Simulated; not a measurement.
Reactions of C₅H₈O (`C=CCOC=C`).

Program: an electronic-structure code. Geometries: PBE0-D4/def2-TZVP. ΔE: electronic, gas phase. CCSD(T)/CBS is the MP2 limit (def2-TZVPP, def2-QZVPP) plus CCSD(T) − MP2 in def2-TZVPP, frozen cores. This one scheme is used for every species. Functionals use def2-TZVPP. One conformer a species, not always the lowest.

```tsv
reaction	ωB97M-V (kcal/mol)	PBE-D4 (kcal/mol)	CCSD(T)/CBS(def2) (kcal/mol)
`C=CCOC=C` + `C[SiH2]O` → `C=CO[SiH2]C` + `C=COC`	7.2	5.8	8.8
`C=CCOC=C` → `C=CC1(C)CO1`	1.4	0.6	1.7
`C=CCOC=C` + `C#C` → `C#CCOC=C` + `C=C`	0.6	-0.5	1.0
`C=CCOC=C` + `C[SiH2]N` → `C=CN[SiH2]C` + `C=CCO`	-1.8	-2.9	-2.1
`C=CCOC=C` → `C=C(C=O)CC`	-22.7	-23.7	-23.0
`C=CCOC=C` → `CC1=CCCO1`	-24.6	-25.2	-23.7
```

Largest T1 diagnostic: 0.013, for `C=C(C=O)CC`.

Wall-clock times of runs on species here: PBE0-D4/def2-TZVP vibrational analysis (10 runs), 6 s to 4.5 min each. They ran on 2 to 4 threads of various AMD EPYC, Arm Neoverse and Intel Xeon processors (where recorded). Some shared hosts; development build.
